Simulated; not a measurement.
Reaction (formal exchange of groups at a Ge–N bond): `[NH2][GeH2][NH2]` + fluoromethane → `[NH2][GeH2][CH2]F` + NH₃

Isolated molecules relaxed with PBE0-D4/def2-TZVP; ΔE leaves out vibrations. CCSD(T)/CBS adds triple-zeta CCSD(T) − MP2 to the extrapolated MP2 energy (def2 sets, frozen cores). This one scheme is used for every species. DFT in def2-TZVPP. HSE06 is defined as in plane-wave codes. For Ge outer-core shells are correlated without core-valence functions, which leaves a few kJ/mol of doubt a bond. Scalar relativity is left out up to krypton. Each species was taken in one conformer, which may not be the lowest.

Task: Is it downhill or uphill in electronic energy at CCSD(T)/CBS, and by how much? (An estimate is asked.)

Result: Computed: Uphill: ΔE = +38.0 kJ/mol.

Task: What do these levels give: LDA (SPW92), PBE-D4, PBE-QIDH, PBE0, HSE06, HF/def2-QZVPP? (Estimate.)

Result: the program gave: LDA (SPW92) 31.1, PBE-D4 30.3, PBE-QIDH 40.4, PBE0 35.5, HSE06 35.6, HF/def2-QZVPP 52.9 kJ/mol.

Largest T1 diagnostic among the species: 0.011.

Leaving LDA and LC-ωPBE aside and taking each functional with its dispersion term where it has one, the values, not all of them listed here, spread over 11.9 kJ/mol, from PBE-D4 to BHLYP-D4. At CCSD(T), def2-SVP lies +5.7 kJ/mol from the extrapolated value and def2-TZVPP +0.7 kJ/mol. From PBE to PBE0 (25 % exact exchange), in def2-TZVPP and without D4, ΔE moves by +4.5 kJ/mol.

Wall-clock times of runs on species here (4 to 10 atoms): PBE0-D4/def2-TZVPP single point (4 runs), 0.46 to 2.4 s each; PBE0-D4/def2-TZVP vibrational analysis (4 runs), 7.5 s to 1.9 min each. They ran on 2 to 4 threads of AMD EPYC 7R13 or Arm Neoverse V1 (where recorded). Some hosts were shared with other jobs. The program was a development build.
